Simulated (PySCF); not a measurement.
Stepwise substitution at one centre (B CH3-OH). All species are isolated molecules in the gas phase. One relaxed conformer stands for each flexible species; it need not be the lowest. Strings in code marks are SMILES.

The T1 excitation (TDA) from two functionals at the same geometries (PBE0-D3(BJ)/def2-TZVP), both in PySCF: PBE-D3(BJ)/def2-TZVP and B3LYP-D3(BJ)/def2-TZVP. B3LYP has the VWN-RPA correlation part, as in Gaussian. Excitations are Tamm–Dancoff values on a coarser integration grid. The basis has no diffuse functions, so Rydberg states are missing or too high.

| species | PBE-D3(BJ)/def2-TZVP (eV) | B3LYP-D3(BJ)/def2-TZVP (eV) |
|---|---|---|
| 0 of 3 CH3 replaced by OH (`CB(C)C`) | 5.57 | 5.96 |
| 1 of 3 CH3 replaced by OH (`CB(C)O` (C–B–O–H torsion 178°)) | 6.29 | 6.68 |
| 2 of 3 CH3 replaced by OH (`OB(C)O` (O–B–O–H torsion 0°, O–B–O–H torsion 180°)) | 7.21 | 7.77 |
| 3 of 3 CH3 replaced by OH (`OB(O)O` (a polar conformer with a dipole of about 3 D, not the symmetric C3h form, which has none)) | 6.61 | 7.29 |

Over these four rows, the whole series, PBE minus B3LYP-D3(BJ): mean -0.50 eV, from -0.68 eV to -0.39 eV.
